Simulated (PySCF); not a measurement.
**Structure from 2D NMR**

Compound of formula C₄H₅Cl₂FSi. Correlations simulated from computed shifts and the bond graph:

HSQC (one-bond C–H):
```csv
δH,δC
2.26,5.6
```

HMBC (two and three bonds, from the bond graph):
```csv
δH,δC
4.83,"82.0, 75.0"
2.26,"104.8, 82.0"
```

Carbons without hydrogens: δ 104.8, 82.0, 75.0.

Computed data (PySCF 2.14.0 with density-fitted response routines): structure optimised with GFN2-xTB, shieldings: GIAO PBE0/pcSseg-1. Non-relativistic Hamiltonian, no solvent model, one averaged value for each set of equivalent atoms, one conformer.

δ = σ(ref) − σ, references computed at the same level: TMS for ¹H (σref 31.72) and ¹³C (σref 186.93).

Exchangeable hydrogens are left out of these lists.

Problem. Work out the connectivity.

Solution. `CC#CC(Cl)(Cl)[SiH2]F`.

Atoms are numbered as in `[CH3:1][C:2]#[C:3][C:4]([Cl:5])([Cl:6])[SiH2:7][F:8]`; H(Xn) means a hydrogen on atom n.

δC 104.8 is C2, an alkyne carbon. δC 82.0 is C3, an alkyne carbon. δC 75.0 is C4, a propargylic fully substituted sp3 carbon bonded to 2 Cl and Si. δC 5.6 is C1, a propargylic methyl carbon (δH 2.26). HMBC from δH 4.83 reaches the proton-free carbons C3, C4. HMBC from δH 2.26 reaches the proton-free carbons C2, C3.

The data come from this structure; uniqueness wasn't tested.

Carbons that carry Cl, above all several Cl atoms, come out too deshielded, partly because spin–orbit coupling is missing. Shifts are as computed. Against solution values, carbons near 30 ppm lie about +3 ppm off and those near 130 ppm about +5 ppm; carbons on Cl a further +6 ppm. Of 1309 compounds with measured shifts, 239 miss one by over three times the rms of a fit or turn the order of signals round; such compounds aren't used in these exercises.

Run time: the PBE0/pcSseg-1 NMR shielding run behind this (13 atoms in its input) took 26 s (wall time) on one thread of Arm Neoverse V2, with a peak memory of 0.81 GiB. The host was shared, so the time is rough.
